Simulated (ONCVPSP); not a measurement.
## Plane-wave convergence, ONCV potential for As

ONCVPSP 4.0.1 input, shortened (lines: element, Z, core and valence counts, functional; n l f; lmax; l rc ep ncon nbas qcut; lloc lpopt rc5 dvloc0; l nproj debl; icmod fcfact rcfact), PBE, scalar-relativistic:

```
  As 33.00    4    4        4      upf
    1    0    2.00
    2    0    2.00
    2    1    6.00
    3    0    2.00
    3    1    6.00
    3    2   10.00
    4    0    1.75
    4    1    3.25
    2
    0    1.55    0.00    4    8    4.20
    1    0.90    0.00    4    9   19.50
    2    0.70    0.00    4    9   18.80
    4    5    0.55    0.00
    0    2    1.40
    1    2    0.30
    2    3    3.80
    3    6.00    1.40
```

**Question.** For each optimised wave give the share of its norm inside rc, the residual kinetic energy above qcut (Ha) and the cutoffs (Ha) for errors of 10, 1, 0.1 and 0.01 mHa per electron.

**Answer.**

| wave | norm inside rc | residual KE | 10 mHa | 1 mHa | 0.1 mHa | 0.01 mHa |
| --- | --- | --- | --- | --- | --- | --- |
| 4s | 0.324 | 2.1e-03 | 6.7 | 11.1 | 54.6 | 70.2 |
| s projector 2 | 0.161 | 3.3e-03 | 7.3 | 18.0 | 87.1 | 102.7 |
| 3p | 0.875 | 5.9e-09 | 52.1 | 64.7 | 75.2 | 114.8 |
| 4p | 0.026 | 3.2e-10 | 37.1 | 51.2 | 63.8 | 99.4 |
| 3d | 0.615 | 2.8e-04 | 140.4 | 162.8 | 312.2 | 639.5 |
| d projector 2 | 0.036 | 6.3e-05 | 118.7 | 148.7 | 171.7 | 256.0 |
| d projector 3 | 0.028 | 1.7e-04 | 127.8 | 158.4 | 183.5 | 326.3 |

The occupied waves need 163 Ha and 312 Ha for 1 and 0.1 mHa. Note: ghosts flagged at negative energy: s at -448.0 eV; no localised positive-energy state flagged. A true bound ghost makes a file unfit for plane-wave use.

Time and hardware: the ONCVPSP run behind this took 8.3 s (wall time) on one thread (processor not recorded).
